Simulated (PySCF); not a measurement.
C₄H₈S, SMILES C1CCSC1.

Geometry optimised at B3LYP-D3(BJ)/def2-SVP. One conformer was computed; it need not be the lowest.

Vertical ionisation energy (IE) and electron affinity (EA) in eV. Rows of orbital energies are one-electron estimates. Where ΔSCF, EOM or ADC give a negative EA the extra electron is unbound and the value depends on the basis.

| level | IE | EA |
|---|---|---|
| −ε(HOMO), −ε(LUMO), ωB97X/def2-TZVP (PySCF) | 8.53 | -3.00 |
| −ε(HOMO), −ε(LUMO), PBE/def2-TZVP (PySCF) | 4.90 | 0.12 |
